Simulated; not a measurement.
Computed with an electronic-structure code on PBE0-D4/def2-TZVP structures; ΔE is electronic, products minus reactants. CCSD(T)/CBS adds triple-zeta CCSD(T) − MP2 to the extrapolated MP2 energy (def2 sets, frozen cores). This one scheme is used for every species. Functionals use def2-TZVPP. B3LYP here is the variant with VWN-RPA as its local correlation; programs differ in this. For As outer-core shells are correlated without core-valence functions, which leaves a few kJ/mol of doubt a bond. Scalar relativity is left out up to krypton. One conformer a species, not always the lowest.

`CN([SiH3])[AsH2]` + `[OH][Al]([OH])[F]` → `C[O][Al]([OH])[F]` + `[SiH3]N[AsH2]`  (substitution at a C–N bond)

```
             level  ΔE (kJ/mol)  difference from CCSD(T)/CBS
            PBE-D4         21.2                         -0.6
          B3LYP-D4         15.6                         -6.2
           ωB97M-V         17.4                         -4.4
            B2PLYP         14.8                         -7.0
             B3LYP          8.8                        -13.0
    MP2/def2-TZVPP         26.8                          5.0
SCS-MP2/def2-TZVPP         20.6                         -1.2
     HF/def2-QZVPP         -1.7                        -23.5
    MP2/def2-QZVPP         27.1                          5.3
     MP2/CBS(def2)         27.7                          5.9
       CCSD(T)/CBS         21.8                            0
```

Largest T1 diagnostic among the species: 0.012.

In def2-TZVPP, CCSD(T) changes the Hartree–Fock value by +22.0 kJ/mol (the triples alone add +3.2 kJ/mol) and MP2 changes it by +27.9 kJ/mol. The D4 term adds +6.8 kJ/mol with B3LYP and +3.6 kJ/mol with PBE0; it sums over pairs of atoms, weighted by their polarisabilities, and B3LYP, whose exchange is more repulsive, gets the larger term.

CCSD(T)/CBS has its own doubt, a few kJ/mol and more with outer-core shells, so smaller differences from it don't rank the levels.

Wall-clock times of runs on species here (6 to 12 atoms): PBE-D4/def2-TZVPP single point (4 runs), 2.2 to 3.3 s each on 2 to 4 threads; B97M-V/def2-TZVPP single point (3 runs), 7.5 to 12 s each on 2 threads; MP2/def2-QZVPP single point (3 runs), 11 to 30 s each on 2 to 4 threads; PBE0-D4/def2-TZVP vibrational analysis (3 runs), 79 s to 4 min each on 2 threads. They ran on Arm Neoverse V1 or Arm Neoverse V2 (where recorded). Some hosts were shared with other jobs. The program was a development build.
